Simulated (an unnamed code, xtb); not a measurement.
One start, two levels: Sn(Me)4 (intended: SMILES [CH3][Sn]([CH3])([CH3])[CH3]), torsions set: C1-Sn2-C3-H9 = 60 deg, C1-Sn2-C4-H12 = 120 deg.

```xyz
17

C      0.9918    -1.4934    -1.2611
Sn    -0.0084    -0.0017    -0.0004
C     -2.1845    -0.3041    -0.0610
C      0.7058    -0.2090     2.0641
C      0.4844     2.0052    -0.7419
H      0.5821    -2.4802    -1.0808
H      2.0539    -1.5165    -1.0416
H      0.8620    -1.2503    -2.3092
H     -2.4407    -1.2932     0.3017
H     -2.5541    -0.2070    -1.0760
H     -2.6858     0.4297     0.5594
H      1.1727     0.7110     2.3974
H     -0.1206    -0.4345     2.7270
H      1.4335    -1.0098     2.1365
H      1.4824     2.0177    -1.1651
H     -0.2179     2.3059    -1.5119
H      0.4435     2.7297     0.0629
```
Charge 0, spin multiplicity 1.

With GFN2-xTB as run in xtb the first stationary point (minimum) lies 2.15 kJ/mol below the start; the intended bonds are there; point group Td.

Q: What does PBE0/def2-TZVP with def2 ECPs, restricted in the unnamed code give from the same start?

A: The same connectivity: the first stationary point (minimum) lies 8.91 kJ/mol below the start; the intended bonds are there; point group Td.
Distances (Å): C1–Sn2 2.150, C1–H6 1.091, C1–H7 1.091, C1–H8 1.091, Sn2–C3 2.150, Sn2–C4 2.150, Sn2–C5 2.150, C3–H9 1.091, C3–H10 1.091, C3–H11 1.091, C4–H12 1.091, C4–H13 1.091, C4–H14 1.091, C5–H15 1.091 (the first ones only); angles (°): Sn2–C1–H6 110.4, Sn2–C1–H7 110.4, Sn2–C1–H8 110.4, H6–C1–H7 108.5, H6–C1–H8 108.5, H7–C1–H8 108.5, C1–Sn2–C3 109.5, C1–Sn2–C4 109.5, C1–Sn2–C5 109.5, C3–Sn2–C4 109.5, C3–Sn2–C5 109.5, C4–Sn2–C5 109.5, Sn2–C3–H9 110.4, Sn2–C3–H10 110.4 (the first ones only).  Bonds are judged by distance (1.2 times the sum of covalent radii, 1.32 for bridging hydrogen, 1.5 where pieces are held stiffly; atoms across a flat four-ring of two O, N, S or halogen bridges, and doubly bridged s-block atoms, are not joined).
